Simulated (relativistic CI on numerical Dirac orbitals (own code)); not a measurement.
**Inner-shell lines of Fm LXXII**

These numbers are calculated, not measured: Dirac-Coulomb-Breit CI, orbitals from a KLI potential per configuration, model QED (radiative potential, 1s self-energy scaled to tabulated hydrogen-like ionisation energies), unscaled Slater integrals (own radial code, finite nucleus).

Configuration list (outside the closed core 1s2 2s2 3s2 3p6 3d10): 2p⁶4s, 2p⁵4s², 2p⁵4s4d, 2p⁵4s5s, 2p⁵4p4d, 2p⁶4p, 2p⁵4s4p. Levels of other configurations are missing.

The table holds the strongest lines. The upper levels have an inner-shell vacancy. Auger decay, open to those above the ionisation limit, is not computed, and radiative decays to configurations outside the model are missing too. Absolute energies can be off by a few tenths of a per cent, so close lines can change order. LS names give the leading component, which can be well under half, for lower levels too. Brackets number the levels in order of energy.

| E (eV) | Upper | Lower | A (s⁻¹) | gA (s⁻¹) |
| --- | --- | --- | --- | --- |
| 19802.0 | 2p⁵4s4p ²P3/2 [10] | 2p⁶4p ²P°3/2 [3] | 1.15e+14 | 4.59e+14 |
| 19804.8 | 2p⁵4s4p ⁴P5/2 [11] | 2p⁶4p ²P°3/2 [3] | 8.73e+13 | 5.24e+14 |
| 19807.8 | 2p⁵4s4p ²D3/2 [7] | 2p⁶4p ²P°1/2 [2] | 1.45e+14 | 5.79e+14 |
| 19809.6 | 2p⁵4s4p ²P1/2 [8] | 2p⁶4p ²P°1/2 [2] | 1.87e+14 | 3.74e+14 |
| 19812.4 | 2p⁵4s4p ²P1/2 [12] | 2p⁶4p ²P°3/2 [3] | 1.84e+14 | 3.69e+14 |
| 19819.9 | 2p⁵4s² ²P°3/2 [4] | 2p⁶4s ²S1/2 [1] | 1.50e+14 | 5.99e+14 |
| 19827.1 | 2p⁵4s4p ²D5/2 [13] | 2p⁶4p ²P°3/2 [3] | 1.04e+14 | 6.25e+14 |
| 20715.9 | 2p⁵4p4d ⁴D3/2 [33] | 2p⁶4p ²P°1/2 [2] | 1.33e+14 | 5.34e+14 |
| 20731.6 | 2p⁵4s4d ⁴D°3/2 [18] | 2p⁶4s ²S1/2 [1] | 9.12e+13 | 3.65e+14 |
| 20738.5 | 2p⁵4p4d ⁴D5/2 [51] | 2p⁶4p ²P°3/2 [3] | 5.81e+13 | 3.48e+14 |
| 20739.1 | 2p⁵4s4d ²P°1/2 [20] | 2p⁶4s ²S1/2 [1] | 1.96e+14 | 3.93e+14 |
| 20739.5 | 2p⁵4p4d ²D3/2 [52] | 2p⁶4p ²P°3/2 [3] | 1.25e+14 | 5.00e+14 |
| 20767.0 | 2p⁵4p4d ²D3/2 [57] | 2p⁶4p ²P°3/2 [3] | 9.34e+13 | 3.74e+14 |
| 20832.3 | 2p⁵4p4d ²D5/2 [61] | 2p⁶4p ²P°3/2 [3] | 2.30e+14 | 1.38e+15 |
| 20839.5 | 2p⁵4p4d ²P3/2 [63] | 2p⁶4p ²P°3/2 [3] | 2.84e+14 | 1.14e+15 |
| 20844.0 | 2p⁵4s4d ²P°3/2 [26] | 2p⁶4s ²S1/2 [1] | 2.82e+14 | 1.13e+15 |
| 20844.7 | 2p⁵4p4d ²P1/2 [64] | 2p⁶4p ²P°3/2 [3] | 5.64e+14 | 1.13e+15 |
| 20847.9 | 2p⁵4p4d ²P1/2 [44] | 2p⁶4p ²P°1/2 [2] | 2.47e+15 | 4.93e+15 |
| 20849.4 | 2p⁵4p4d ²D5/2 [65] | 2p⁶4p ²P°3/2 [3] | 1.81e+15 | 1.09e+16 |
| 20851.0 | 2p⁵4p4d ²D3/2 [45] | 2p⁶4p ²P°1/2 [2] | 2.42e+15 | 9.67e+15 |
| 20852.0 | 2p⁵4s4d ²P°3/2 [29] | 2p⁶4s ²S1/2 [1] | 2.24e+15 | 8.95e+15 |
| 20858.4 | 2p⁵4s4d ²P°1/2 [30] | 2p⁶4s ²S1/2 [1] | 2.42e+15 | 4.83e+15 |
| 20862.0 | 2p⁵4p4d ²P3/2 [68] | 2p⁶4p ²P°3/2 [3] | 7.16e+14 | 2.86e+15 |
| 20862.6 | 2p⁵4p4d ²D5/2 [69] | 2p⁶4p ²P°3/2 [3] | 4.26e+14 | 2.56e+15 |
| 20864.3 | 2p⁵4p4d ²P3/2 [70] | 2p⁶4p ²P°3/2 [3] | 1.38e+15 | 5.53e+15 |
| 20867.0 | 2p⁵4p4d ²S1/2 [71] | 2p⁶4p ²P°3/2 [3] | 1.91e+15 | 3.82e+15 |
| 26540.1 | 2p⁵4p4d ²D3/2 [94] | 2p⁶4p ²P°1/2 [2] | 1.75e+15 | 7.01e+15 |
| 26545.7 | 2p⁵4p4d ⁴F5/2 [101] | 2p⁶4p ²P°3/2 [3] | 6.18e+13 | 3.71e+14 |
| 26549.3 | 2p⁵4p4d ⁴D3/2 [102] | 2p⁶4p ²P°3/2 [3] | 4.11e+14 | 1.64e+15 |
| 26549.7 | 2p⁵4s4d ⁴D°1/2 [87] | 2p⁶4s ²S1/2 [1] | 1.87e+15 | 3.74e+15 |
| 26555.8 | 2p⁵4s4d ²P°3/2 [88] | 2p⁶4s ²S1/2 [1] | 1.84e+15 | 7.35e+15 |
| 26556.5 | 2p⁵4p4d ⁴D3/2 [105] | 2p⁶4p ²P°3/2 [3] | 1.40e+15 | 5.61e+15 |
| 26559.0 | 2p⁵4p4d ²P1/2 [95] | 2p⁶4p ²P°1/2 [2] | 1.81e+15 | 3.62e+15 |
| 26559.7 | 2p⁵4p4d ⁴P1/2 [106] | 2p⁶4p ²P°3/2 [3] | 1.79e+15 | 3.59e+15 |
| 26560.2 | 2p⁵4p4d ²D5/2 [107] | 2p⁶4p ²P°3/2 [3] | 1.73e+15 | 1.04e+16 |

The run behind this took 0.34 s (wall time) on one thread (processor not recorded).
